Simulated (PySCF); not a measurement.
C4H5Br, SMILES C=C/C=C/Br. Atoms are numbered in the order given.

```xyz
10

C     -0.3692    -3.6755     0.0000
C      0.3801    -2.5607     0.0000
C     -0.1678    -1.2122     0.0000
C      0.6021    -0.1132     0.0000
Br    -0.0915     1.6447     0.0000
H     -1.4625    -3.6261     0.0000
H      0.0853    -4.6687     0.0000
H      1.4731    -2.6464     0.0000
H     -1.2579    -1.1086     0.0000
H      1.6938    -0.1452     0.0000
```

Geometry optimised at B3LYP-D3(BJ)/def2-SVP. Other conformers were not sampled.

Level of theory: PBE/def2-TZVP in PySCF.

ESP charges are fitted to the potential on shells at 1.4 to 2.0 van der Waals radii. Atomic charges (e):

```csv
atom,ESP fit,IAO,Löwdin,meta-Löwdin,Mulliken
C1,?,-0.31,-0.20,-0.26,-0.27
C2,-0.04,-0.13,-0.19,-0.10,-0.07
C3,?,-0.15,-0.19,-0.11,-0.10
C4,-0.33,-0.22,-0.42,-0.15,-0.09
Br5,-0.03,0.03,0.32,-0.01,-0.05
H6,0.20,0.15,0.13,0.12,0.12
H7,0.20,0.16,0.13,0.13,0.12
H8,?,0.15,0.15,0.12,0.10
H9,0.14,0.16,0.15,0.13,0.11
H10,?,0.17,0.13,0.14,0.14
```

**Question.** What belongs in the gaps? (The exact figures need the calculation; the answer reports its results.)

**Answer.** 
- C1, ESP fit: -0.51
- C3, ESP fit: 0.00
- H8, ESP fit: 0.13
- H10, ESP fit: 0.22

Computed Mayer and Wiberg (Löwdin basis) orders of the bonds:
| bond | Mayer | Wiberg |
|---|---|---|
| C1–C2 | 1.83 | 2.08 |
| C2–C3 | 1.08 | 1.33 |
| C3–C4 | 1.80 | 2.00 |
| C4–Br5 | 1.07 | 1.67 |
| C1–H6 | 0.95 | 0.89 |
| C1–H7 | 0.95 | 0.89 |
| C2–H8 | 0.95 | 0.82 |
| C3–H9 | 0.94 | 0.81 |
| C4–H10 | 0.94 | 0.86 |
